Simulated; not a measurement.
One geometry of LaMe3 (C₃H₉La), several levels of theory.

```yaml
crystal:
  periodic: [false, false, false]
  atoms:
    - {symbol: La, position_ang: [0.009199, 0.004311, 1.028101]}
    - {symbol: C, position_ang: [2.289911, 0.028209, 0.025277]}
    - {symbol: H, position_ang: [2.491704, -0.900755, -0.542978]}
    - {symbol: H, position_ang: [3.102589, 0.128076, 0.772921]}
    - {symbol: H, position_ang: [2.406018, 0.870791, -0.684153]}
    - {symbol: C, position_ang: [-1.168178, 1.967943, 0.046658]}
    - {symbol: H, position_ang: [-1.666530, 2.612034, 0.799286]}
    - {symbol: H, position_ang: [-1.953829, 1.643691, -0.663809]}
    - {symbol: H, position_ang: [-0.471993, 2.617870, -0.519136]}
    - {symbol: C, position_ang: [-1.119615, -1.994987, 0.062154]}
    - {symbol: H, position_ang: [-2.039937, -1.713339, -0.486039]}
    - {symbol: H, position_ang: [-1.417784, -2.746692, 0.821381]}
    - {symbol: H, position_ang: [-0.461566, -2.517162, -0.659664]}
basis:
  gaussian: {orbitals: def2-TZVPD, initial_orbitals: start.molden}
hamiltonian: {xc: r2scan, dispersion: d4}
scf: {omitted_lower_state_checks: [starts]}
output: {orbitals: {seedname: orbitals}}
```

The file start.molden holds the orbitals of an earlier run on this structure, at another level or in another basis.

```sh
$ dft run in.yaml --threads 4 --pin off --events-out ev --progress --plain --max-ram 3916MiB
```

Shortened log:

```
Functional definition: r2SCAN
1317 factors; their error is unknown
mean field evaluation 1: about -4115.7188 eV, gradient 5.0e0 eV
mean field evaluation 2: about -4115.7832 eV, gradient 6.9e-2 eV
mean field evaluation 4: about -4115.7520 eV, gradient 3.7e-4 eV
mean field -4115.75203317 eV, -151.2510974620 hartree, gradient 1.9e-5 eV, S^2 0.000000; 0 other end points of the search recorded, 0 dependent functions left out
reference -4115.75205830 eV, -151.2510983855 hartree; 19, 19 occupied and 216, 216 virtual orbitals, 1317 factors
Total energy: -4115.80706690 eV, -151.2531199144 hartree
Checks for a lower state left out: starts
```

It took 5.5 s on 4 threads of Arm Neoverse V2 on a shared host.

The first input with `hamiltonian: {xc: pbe0, dispersion: d4}` (abridged; 2.9 s):

```
Functional definition: PBE0
mean field -4113.18582841 eV, -151.1567911766 hartree, gradient 1.7e-5 eV, S^2 0.000000
Total energy: -4113.36915280 eV, -151.1635282236 hartree
Checks for a lower state left out: starts
```

First input, but with `gaussian: {orbitals: def2-TZVP, initial_orbitals: start.molden}`, `hamiltonian: {xc: pbe0, dispersion: d4}` (abridged; 2.2 s):

```
Functional definition: PBE0
mean field -4113.15876892 eV, -151.1557967587 hartree, gradient 1.9e-5 eV, S^2 0.000000
Total energy: -4113.34208092 eV, -151.1625333504 hartree
Checks for a lower state left out: starts
```

The first input with `gaussian: {orbitals: def2-TZVP, initial_orbitals: start.molden}`, `hamiltonian: {xc: {name: BLYP}, dispersion: d4}` (abridged; 2.2 s):

```
Functional definition: BLYP
mean field -4114.59296699 eV, -151.2085025656 hartree, gradient 2.2e-5 eV, S^2 0.000000
Total energy: -4115.03953611 eV, -151.2249136780 hartree
Checks for a lower state left out: starts
```

The first input with `gaussian: {orbitals: def2-TZVP, initial_orbitals: start.molden}`, `hamiltonian: {xc: {name: CAM-B3LYP}, dispersion: d4}` (abridged; 2.7 s):

```
Functional definition: CAM-B3LYP
mean field -4114.29787079 eV, -151.1976579804 hartree, gradient 1.6e-5 eV, S^2 0.000000
Total energy: -4114.48813657 eV, -151.2046501188 hartree
Checks for a lower state left out: starts
```

First input, but with `gaussian: {orbitals: def2-TZVP, initial_orbitals: start.molden}`, `hamiltonian: {xc: {name: r2SCANh}, dispersion: d4}` (abridged; 3.8 s):

```
Functional definition: r2SCANh
mean field -4115.26077683 eV, -151.2330441246 hartree, gradient 1.4e-5 eV, S^2 0.000000
Total energy: -4115.32021120 eV, -151.2352282975 hartree
Checks for a lower state left out: starts
```

As the first input, with `gaussian: {orbitals: def2-SVP, initial_orbitals: start.molden}`, `hamiltonian: {xc: pbe, dispersion: d4}` (abridged; 1.1 s):

```
Functional definition: PBE
mean field -4109.32258873 eV, -151.0148197371 hartree, gradient 1.2e-5 eV, S^2 0.000000
Total energy: -4109.53569002 eV, -151.0226510649 hartree
Checks for a lower state left out: starts
```

Geometry: PBE0-D4/def2-SVP.

In the def2 sets La takes a core potential; there is no spin–orbit coupling.
